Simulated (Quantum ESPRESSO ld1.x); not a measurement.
Input (ld1.x (Quantum ESPRESSO 7.5)):

```
 &input
    atom='Fr',
    iswitch=1,
    rel=1,
    dft='PBE',
    config='[Rn] 7s0 5f0 6d0 7p0',
    verbosity='high',
    prefix='ld1',
    max_out_wfc=37,
    file_charge='ld1.rho',
 /
```

It prints (banner and zero overlaps left out):

```
     Program LD1 v.7.5 starts

     --------------------------- All-electron run ----------------------------

     scalar relativistic calculation

     atomic number is 87.00
     dft =PBE   lsd =0 sic =0 latt =0  beta=0.20 tr2=1.0E-14
     Exchange-correlation= PBE
                           (   1   4   3   4   0   0   0)
     mesh =2135 r(mesh) = 100.09221 a.u. xmin = -8.00 dx = 0.00800
     1 Ry =  13.60569312 eV, c = 137.03599908

     n l     nl                  e(Ry)          e(Ha)          e(eV)
     1 0     1S 1( 2.00)   -7454.648823169   -3727.324411584-101425.6642277
     2 0     2S 1( 2.00)   -1364.035853657    -682.017926828 -18558.6532336
     2 1     2P 1( 6.00)   -1152.513075960    -576.256537980 -15680.7392317
     3 0     3S 1( 2.00)    -336.761148169    -168.380574085  -4581.8688377
     3 1     3P 1( 6.00)    -277.176682424    -138.588341212  -3771.1808819
     4 0     4S 1( 2.00)     -81.773806267     -40.886903134  -1112.5893136
     4 1     4P 1( 6.00)     -62.281071214     -31.140535607   -847.3771423
     3 2     3D 1(10.00)    -221.162267963    -110.581133981  -3009.0659483
     5 0     5S 1( 2.00)     -16.691275263      -8.345637631   -227.0963691
     5 1     5P 1( 6.00)     -10.940432298      -5.470216149   -148.8521645
     4 2     4D 1(10.00)     -41.209629109     -20.604814555   -560.6855674
     6 0     6S 1( 2.00)      -2.479819946      -1.239909973    -33.7396692
     5 2     5D 1(10.00)      -4.624702430      -2.312351215    -62.9222821
     4 3     4F 1(14.00)     -18.337088763      -9.168544381   -249.4888025
     6 1     6P 1( 6.00)      -1.279933554      -0.639966777    -17.4143832
     7 0     7S 1( 0.00)      -0.436836738      -0.218418369     -5.9434666
     5 3     5F 1( 0.00)      -0.067948615      -0.033974307     -0.9244880
     6 2     6D 1( 0.00)      -0.298547616      -0.149273808     -4.0619472
     7 1     7P 1( 0.00)      -0.245269355      -0.122634677     -3.3370596

     final scf error:  1.4E-15 reached in  26 iterations

     Etot =  -48516.909767 Ry,  -24258.454883 Ha, -660106.185565 eV

     Ekin =   55907.448124 Ry,   27953.724062 Ha,  760659.582462 eV
     Encl = -121885.619495 Ry,  -60942.809748 Ha,-1658338.334957 eV
     Eh   =   18316.793050 Ry,    9158.396525 Ha,  249212.665238 eV
     Exc  =    -855.531446 Ry,    -427.765723 Ha,  -11640.098308 eV
```

Run on one thread of a shared host, so times are rough (Intel(R) Xeon(R) Processor @ 2.60GHz): 0.84 s of CPU time, 0.91 s wall, 26 iterations on 2135 mesh points.
